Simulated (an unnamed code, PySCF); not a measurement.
Breaking the O6–H7 bond in AlH5O2 (SMILES O.[OH][AlH2]) (multiplicity 1 held, fragments rigid). Energies count from the point at 0.975 Å.
Geometry at that point (charge 0, multiplicity 1):
```xyz
8

Al     0.63693    -0.33807    -0.21650
H      1.18158    -1.61422     0.54739
H      1.63709     0.67314    -0.92460
O     -0.97879    -0.43239    -0.86835
H     -1.40640    -1.25386    -1.10929
O     -0.12701     0.91550     1.16271
H     -1.04336     0.90074     0.82910
H      0.19749     1.82425     1.11703
```

Restricted levels (R-, RO-) in cc, def2 and unpolarised 6-31G sets keep to the state of the molecule at rest. Active spaces are followed from a long bond inwards. Left out are points that failed, MP2 points in a non-variational dive below the minimum, coupled-cluster points behind a sign of a changed root (a jump of the amplitudes, or a one-step jump against full CI or MRCI), small-basis points behind a change of solution, and semi-empirical points at long bonds. Curves can end on different states.

Cores are frozen in the correlated methods. Rows in 6-31G* carry no dispersion term and start afresh at each structure (6-31G* with six Cartesian d functions). MP2/6-31G* freezes PySCF's default core.

Run with the unnamed code with Gaussian orbitals; PySCF for 6-31G* rows. Each number belongs to the level named beside it.

Energies in kJ/mol.

| R (Å) | R-BP86/6-31G* | R-MP2/6-31G* | R-MP2/cc-pV(T+d)Z | R-CCSD(T)/cc-pV(T+d)Z | CASSCF(4,3)/cc-pV(T+d)Z | FIC-MRCISD+Q on CASSCF(4,3)/cc-pV(T+d)Z |
|---|---|---|---|---|---|---|
| 0.780 | 158 | 155 | 139 | 138 | 135 | 136 |
| 0.878 | 35 | 32 | 26 | 25 | 24 | 24 |
| 0.975 | 0 | 0 | 0 | 0 | 0 | 0 |
| 1.073 | 11 | 15 | 19 | 20 | 21 | 21 |
| 1.170 | 44 | 54 | 61 | 61 | 63 | 63 |
| 1.317 | ? | 128 | 139 | 139 | 141 | 143 |
| 1.463 | 173 | 205 | 220 | 219 | 220 | 225 |
| 1.707 | 270 | 322 | 339 | 336 | 332 | 347 |
| 1.951 | ? | 419 | 436 | 426 | 411 | 444 |
| 2.243 | 424 | 512 | 529 | 497 | 460 | 516 |
| 2.633 | left out | 604 | 621 | 453 | 477 | 547 |
| 3.121 | left out | 668 | left out | left out | 477 | 550 |

Complete the blanks.


- 1.951, R-BP86/6-31G*: 349
- 1.317, R-BP86/6-31G*: 108

Doubts at one or more of the structures used: a restricted determinant that unrestricted orbitals would lower (R-BP86/6-31G*, R-MP2/6-31G*, R-MP2/cc-pV(T+d)Z, R-CCSD(T)/cc-pV(T+d)Z); other coupled-cluster roots lie near (R-CCSD(T)/cc-pV(T+d)Z); T1 above 0.05 (R-CCSD(T)/cc-pV(T+d)Z); active orbitals that take no part (CASSCF(4,3)/cc-pV(T+d)Z, FIC-MRCISD+Q on CASSCF(4,3)/cc-pV(T+d)Z).
